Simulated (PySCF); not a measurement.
A series of substituents X on one scaffold: SiH2(OH)-X. All species are isolated molecules in the gas phase. One relaxed conformer stands for each flexible species; it need not be the lowest. Strings in code marks are SMILES.

The four lowest singlet excitations (Tamm–Dancoff). All values below come from PBE-D3(BJ)/def2-TZVP // PBE0-D4/def2-TZVP run with PySCF. Excitations are Tamm–Dancoff values on a coarser integration grid. The basis has no diffuse functions, so Rydberg states are missing or too high.

| state | energy (eV) | wavelength (nm) | oscillator strength |
|---|---|---|---|
| S1 | 6.09 | 204 | 0.012 |
| S2 | 6.53 | 190 | 0.002 |
| S3 | 7.01 | 177 | 0.022 |
| S4 | 7.08 | 175 | 0.008 |

Task: Say which member gives these states.
A) `[C-]#[N+][SiH2]O`
B) `O[SiH2]O` (H–O–Si–O torsion -66°, O–Si–O–H torsion -66°)
C) `O[SiH2]S` (H–O–Si–S torsion -52°, O–Si–S–H torsion -65°)
D) `O[SiH2]C=S` (H–O–Si–C torsion 0°, O–Si–C–S torsion 0°)

Result: A, `[C-]#[N+][SiH2]O`
